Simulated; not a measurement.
Reactions of ClH4O4Ta (`[OH][Ta]([OH])([OH])([OH])[Cl]`).

Calculated with an electronic-structure code (gas phase, PBE0-D4/def2-TZVP geometries, no zero-point term in ΔE). CBS: MP2 limit from def2 TZ/QZ plus the TZ coupled-cluster correction, frozen cores. This one scheme is used for every species. DFT in def2-TZVPP. def2 core potentials past Kr. For Hf, Se, Ta outer-core shells are correlated without core-valence functions, which leaves a few kJ/mol of doubt a bond. Scalar relativity is left out up to krypton. One conformer a species, not always the lowest.

```json
{"reaction": "`[OH][Ta]([OH])([OH])([OH])[Cl]` + `C=CC(=O)O` → `[OH][Ta]([OH])([OH])([OH])[OH]` + `C=CC(=O)Cl`", "ωB97X-V (kJ/mol)": "91", "CCSD(T)/CBS(def2) (kJ/mol)": "85"}
{"reaction": "`[OH][Ta]([OH])([OH])([OH])[Cl]` + H–F → `[OH][Ta]([OH])([OH])([OH])[F]` + HCl", "ωB97X-V (kJ/mol)": "-20", "CCSD(T)/CBS(def2) (kJ/mol)": "-7"}
{"reaction": "`[OH][Ta]([OH])([OH])([OH])[Cl]` + `CNC` → `C[N](C)[Ta]([OH])([OH])([OH])[OH]` + HCl", "ωB97X-V (kJ/mol)": "85", "CCSD(T)/CBS(def2) (kJ/mol)": "74"}
{"reaction": "`[OH][Ta]([OH])([OH])([OH])[Cl]` + `C#C[Si](C)(F)Cl` → `[OH][Ta]([OH])([OH])([OH])[F]` + `C#C[Si](C)(Cl)Cl`", "ωB97X-V (kJ/mol)": "28", "CCSD(T)/CBS(def2) (kJ/mol)": "37"}
{"reaction": "`[OH][Ta]([OH])([OH])([OH])[Cl]` + `C[N](C)[Hf]([F])([SeH])[N](C)C` → `C[N](C)[Ta]([OH])([OH])([OH])[OH]` + `C[N](C)[Hf]([F])([Cl])[SeH]`", "ωB97X-V (kJ/mol)": "-14", "CCSD(T)/CBS(def2) (kJ/mol)": "-19"}
{"reaction": "`[OH][Ta]([OH])([OH])([OH])[Cl]` + HCl → `[OH][Ta]([OH])([OH])([Cl])[Cl]` + H₂O", "ωB97X-V (kJ/mol)": "-5", "CCSD(T)/CBS(def2) (kJ/mol)": "-12"}
{"reaction": "`[OH][Ta]([OH])([OH])([OH])[Cl]` + `[CH3][Hf]12345678([Cl])([C@H]9[C@@H]1[C@@H]2[C@@H]3[C@H]94)[C@H]1[C@@H]5[C@@H]6[C@@H]7[C@H]18` → `[OH][Ta]([OH])([OH])([Cl])[Cl]` + `[CH3][Hf]12345678([OH])([C@H]9[C@@H]1[C@@H]2[C@@H]3[C@H]94)[C@H]1[C@@H]5[C@@H]6[C@@H]7[C@H]18`", "ωB97X-V (kJ/mol)": "48", "CCSD(T)/CBS(def2) (kJ/mol)": "48"}
{"reaction": "`[OH][Ta]([OH])([OH])([OH])[Cl]` + H₂O → `[OH][Ta]([OH])([OH])([OH])[OH]` + HCl", "ωB97X-V (kJ/mol)": "42", "CCSD(T)/CBS(def2) (kJ/mol)": "46"}
```

Largest T1 diagnostic: 0.018, for `[OH][Ta]([OH])([OH])([OH])[OH]`.

Wall times of runs on species here (2 to 27 atoms): PBE0-D4/def2-TZVPP single point (17 runs), 0.15 to 8 s each on 2 to 11 threads, plus one NVIDIA H100 GPU for 6 of the runs; wB97X-V/def2-TZVPP single point (17 runs), 0.4 to 15 s each on 2 to 11 threads, plus one NVIDIA H100 GPU for 6 of the runs; CCSD(T)/def2-TZVPP single point (17 runs), 0.25 s to 13 min each on 2 to 11 threads, plus one NVIDIA H100 GPU for 6 of the runs; PBE0-D4/def2-TZVP vibrational analysis (13 runs), 0.8 s to 3.4 min each on 2 to 8 threads, plus one NVIDIA H100 GPU for 2 of the runs. They ran on various AMD EPYC and Arm Neoverse processors (where recorded). Some hosts and some GPUs were shared, and the program was a development build.
